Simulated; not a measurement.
One change: `C[SiH](S)CCl` becomes `C[SiH](S)[AlH][OH]`.

PBE0-D4/def2-TZVP geometries, multiplicity 1. Each molecule was computed in one conformer, which needn't be the lowest.

| property | `C[SiH](S)CCl` |
| --- | --- |
| size of the dipole moment (PBE/def2-TZVPP) / D | 2.16 |
| HOMO energy (ωB97M-V/def2-TZVPP) / eV | -9.58 |
| LUMO energy (B3LYP/def2-TZVPP) / eV | -0.12 |
| LUMO energy (PBE0/def2-TZVPP) / eV | 0.14 |
| size of the dipole moment (B3LYP/def2-TZVPP) / D | 2.21 |
| HOMO energy (PBE0/def2-TZVPP) / eV | -7.37 |

Problem. What does the change do to each property? (Estimate.)

Solution. Computed: 
```json
{"property": "size of the dipole moment (PBE/def2-TZVPP) / D", "`C[SiH](S)[AlH][OH]`": "1.72", "shift": "-0.44"}
{"property": "HOMO energy (ωB97M-V/def2-TZVPP) / eV", "`C[SiH](S)[AlH][OH]`": "-8.63", "shift": "0.95"}
{"property": "LUMO energy (B3LYP/def2-TZVPP) / eV", "`C[SiH](S)[AlH][OH]`": "-0.46", "shift": "-0.34"}
{"property": "LUMO energy (PBE0/def2-TZVPP) / eV", "`C[SiH](S)[AlH][OH]`": "-0.27", "shift": "-0.41"}
{"property": "size of the dipole moment (B3LYP/def2-TZVPP) / D", "`C[SiH](S)[AlH][OH]`": "1.72", "shift": "-0.49"}
{"property": "HOMO energy (PBE0/def2-TZVPP) / eV", "`C[SiH](S)[AlH][OH]`": "-6.66", "shift": "0.71"}
```

With PBE0 the HOMO rises by 0.71 eV and the LUMO falls by 0.41 eV, so the gap narrows by about 1.12 eV. PBE moves the HOMO by 0.50 eV and ωB97M-V by 0.95 eV. Dipoles are sizes alone; their direction can turn.

B3LYP here is the variant with VWN-RPA as its local correlation; programs differ in this.

Positive LUMOs are unbound, so they and the gaps depend on the basis.

Wall-clock times of runs on species here (12 atoms): PBE0-D4/def2-TZVPP single point (2 runs), 3.8 to 4.2 s each; wB97M-V/def2-TZVPP single point (2 runs), 14 to 16 s each; PBE0-D4/def2-TZVP relaxation (2 runs), 32 to 50 s each. They ran on 4 threads of Arm Neoverse V2. The hosts were shared, and the program was a development build.
